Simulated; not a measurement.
A set of 12 reactions (hydrogenolysis), with CCSD(T)/CBS values in kJ/mol:

```tsv
reaction	ΔE
`CO[SiH](C)[GeH3]` + H₂ → `CO[SiH2][GeH3]` + CH₄	-17.1
`C[CH2][Mg][OH]` + H₂ → `[OH][MgH]` + `CC`	-49.4
`FC[SiH2]S` + H₂ → `FC[SiH3]` + H₂S	41.3
`CS[SiH2][SiH3]` + H₂ → `[SiH3][SiH3]` + CH₃SH	37.6
`CSSB(O)O` + H₂ → `OBO` + `CSS`	46.1
`F[SiH2][SiH](Cl)Cl` + H₂ → `Cl[SiH2]Cl` + `F[SiH3]`	-30.4
`CCC(C)C(=O)O` + H₂ → `O=CO` + `CCCC`	-25.0
`N[AsH][TeH]` + H₂ → `N[AsH2]` + H₂Te	49.1
`CN(C)B(F)S` + H₂ → `FBS` + `CNC`	102.8
`[F][Ge]([F])([SiH3])[Cl]` + H₂ → `[F][GeH]([F])[Cl]` + SiH₄	6.1
`C[B](F)[SnH3]` + H₂ → `CBF` + `[SnH4]`	-29.2
`CC(C)(C)[O][Ge][F]` + H₂ → `[F][GeH]` + `CC(C)(C)O`	113.0
```

Isolated molecules relaxed with PBE0-D4/def2-TZVP; ΔE leaves out vibrations. CBS: MP2 limit from def2 TZ/QZ plus the TZ coupled-cluster correction, frozen cores. This one scheme is used for every species. DFT in def2-TZVPP. B3LYP here is the variant with VWN-RPA as its local correlation; programs differ in this. def2 core potentials past Kr. For As, Ge, Mg, Sn, Te outer-core shells are correlated without core-valence functions, which leaves a few kJ/mol of doubt a bond. Scalar relativity is left out up to krypton. Each species was taken in one conformer, which may not be the lowest.

(1) Give the mean, mean absolute and largest difference (level minus CCSD(T)/CBS, kJ/mol) for: r2SCAN-D4, ωB97X-V, B2PLYP, PBE, r2SCAN, PBE0, B3LYP, HF/def2-TZVPP, MP2/def2-TZVPP, CCSD(T)/def2-TZVPP, MP2/def2-QZVPP, SCS-MP2/def2-QZVPP, HF/CBS(def2), CCSD/CBS(def2). (An estimate is asked.)

The largest T1 diagnostic in the set is 0.016, for `O=CO` (customary mark 0.02).

CCSD(T)/CBS is a level of theory with its own doubt, and the functionals carry their triple-zeta basis error, so these figures describe this set and don't rank the functionals.

Answers

(1) Computed: 
| level | mean | mean absolute | largest |
| --- | --- | --- | --- |
| r2SCAN-D4 | 2.8 | 4.1 | 7.9 |
| ωB97X-V | -5.1 | 5.1 | -12.5 |
| B2PLYP | -7.7 | 7.7 | -12.6 |
| PBE | -2.6 | 6.1 | -14.0 |
| r2SCAN | 0.7 | 3.1 | -6.9 |
| PBE0 | -7.1 | 7.7 | -18.7 |
| B3LYP | -13.3 | 13.3 | -21.9 |
| HF/def2-TZVPP | -31.5 | 31.5 | -38.2 |
| MP2/def2-TZVPP | 2.8 | 4.7 | 10.4 |
| CCSD(T)/def2-TZVPP | -4.6 | 4.6 | -11.9 |
| MP2/def2-QZVPP | 5.3 | 5.8 | 11.9 |
| SCS-MP2/def2-QZVPP | -3.0 | 3.3 | -9.0 |
| HF/CBS(def2) | -31.9 | 31.9 | -38.4 |
| CCSD/CBS(def2) | -6.0 | 6.0 | -9.1 |

Wall times of runs on species here (2 to 17 atoms): PBE0-D4/def2-TZVPP single point (37 runs), 0.05 to 6 s each on 2 to 8 threads, plus one NVIDIA H100 GPU for 3 of the runs; wB97X-V/def2-TZVPP single point (37 runs), 0.15 to 13 s each on 2 to 8 threads, plus one NVIDIA H100 GPU for 3 of the runs; PBE0-D4/def2-TZVP relaxation (37 runs), 0.15 to 47 s each on 2 to 8 threads, plus one NVIDIA H100 GPU for 3 of the runs; PBE0-D4/def2-TZVP vibrational analysis (31 runs), 0.15 s to 4 min each on 2 to 8 threads, plus one NVIDIA H100 GPU for one of the runs. They ran on various AMD EPYC, Arm Neoverse and Intel Xeon processors (where recorded). Some hosts and some GPUs were shared with other jobs. The program was a development build.
